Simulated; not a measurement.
Consider the cleavage of the Si–B bond: `BB[SiH3]` + `C[S][Mg][OH]` → `C[S][Mg][O][SiH3]` + `BB`.

Calculated with an electronic-structure code (gas phase, PBE0-D4/def2-TZVP geometries, no zero-point term in ΔE). CCSD(T)/CBS adds triple-zeta CCSD(T) − MP2 to the extrapolated MP2 energy (def2 sets, frozen cores). DFT in def2-TZVPP. For Mg outer-core shells are correlated without core-valence functions, which leaves a few kJ/mol of doubt a bond. One conformer a species, not always the lowest.

CCSD(T)/CBS gives -126.5 kJ/mol.

**Question.** Another level gave -114.7 kJ/mol. Which?
A. PBE/def2-TZVPP
B. BLYP-D4/def2-TZVPP
C. B97M-V/def2-TZVPP
D. LDA (SPW92)/def2-TZVPP

**Answer.** B. BLYP-D4 -114.7, LDA (SPW92) -93.7, PBE -97.9, B97M-V -119.2 kJ/mol.

Largest T1 diagnostic among the species: 0.015.

In def2-TZVPP, CCSD(T) changes the Hartree–Fock value by +29.2 kJ/mol (the triples alone add +3.6 kJ/mol) and MP2 changes it by +23.0 kJ/mol. Leaving LDA and LC-ωPBE aside and taking each functional with its dispersion term where it has one, the values, not all of them listed here, spread over 37.9 kJ/mol, from BHLYP-D4 to PBE-D4. LDA lies +4.2 kJ/mol from PBE without D4. From BLYP to BHLYP (50 % exact exchange), in def2-TZVPP and without D4, ΔE moves by −19.8 kJ/mol.

CCSD(T)/CBS has its own doubt, a few kJ/mol and more with outer-core shells, so smaller differences from it don't rank the levels.

Wall times of runs on species here (6 to 11 atoms): LC-wPBE/def2-TZVPP single point (3 runs), 0.8 to 5 s each on 2 threads; PBE0-D4/def2-TZVP vibrational analysis (4 runs), 17 to 98 s each on 2 threads, plus one NVIDIA H100 GPU for one of the runs. They ran on various AMD EPYC, Arm Neoverse and Intel Xeon processors (where recorded). Some hosts and some GPUs were shared, so the times are rough. The program was a development build.
